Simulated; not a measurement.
`Cl[SiH2]Cl` + `CCC1=CS1` → `Cl[SiH2]C1=CS1` + `CCCl`  (formal exchange of groups at the Si–Cl bond)

Gas-phase electronic energies from the program, PBE0-D4/def2-TZVP geometries. CBS: MP2 limit from def2 TZ/QZ plus the TZ coupled-cluster correction, frozen cores. One conformer a species, not always the lowest.

```csv
species,CCSD(T)/def2-TZVPP energy (Eh)
`Cl[SiH2]Cl`,-1209.80594
`CCC1=CS1`,-553.38745
`Cl[SiH2]C1=CS1`,-1224.34862
`CCCl`,-538.80404
```

Q: Work out ΔE.

A: ΔE = (-1224.34862) + (-538.80404) − (-1209.80594) − (-553.38745) = 0.04073 Eh = +106.9 kJ/mol. CCSD(T)/CBS gives +107.9 kJ/mol.

Largest T1 diagnostic among the species: 0.012.

From PBE to PBE0 (25 % exact exchange), in def2-TZVPP and without D4, ΔE moves by +5.8 kJ/mol.

Wall times of runs on species here: CCSD(T)/def2-TZVPP single point (4 runs), 7 s to 2.3 min each. They ran on 2 to 4 threads of Arm Neoverse V1 or Arm Neoverse V2 (where recorded). Some shared hosts; development build.
